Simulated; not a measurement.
CCl$_{2}$NSi (`N#C[Si](Cl)Cl`) radical at its PBE0-D4/def2-TZVP geometry, where that method's forces vanish. The species carries charge 0 and has multiplicity 2.

```xyz
5

N    -2.2497   -0.5328    0.1931
C    -1.1120   -0.3441    0.1806
Si    0.7137   -0.1793    0.3054
Cl    1.5121   -0.6842   -1.4913
Cl    1.1359    1.7404    0.8122
```

(1) What forces (eV/Å) does r2SCAN-D4/def2-TZVPP give on these atoms in the Gaussian-basis code of the program? (Best estimate.)

## Answers

(1) The calculation gave: 
```
N1  -0.589 -0.101  0.010
C2   0.616  0.093  0.003
Si3 -0.103 -0.042  0.027
Cl4  0.047 -0.034 -0.076
Cl5  0.029  0.084  0.036
```

Wall times of runs on this molecule (5 atoms): PBE0-D4/def2-TZVPP single point, 3.4 s; PBE0-D4/def2-TZVP vibrational analysis, 63 s. They ran on 4 threads (processor not recorded). The program was a development build.
